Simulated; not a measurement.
The gradient vanishes at this geometry of [SiHF2]+ (point group C2v).

```xyz
4

Si    -0.0152     0.0000     0.0249
H     -0.7844     0.0000     1.2813
F     -0.7293     0.0000    -1.3443
F      1.5289     0.0000     0.0382
```
Charge +1, spin multiplicity 1.

Problem. Minimum or saddle, according to PBE/def2-TZVP, restricted as run?

Solution. Minimum. Vibrational wavenumbers (cm⁻¹): 311, 537, 731, 927, 1117, 2280.
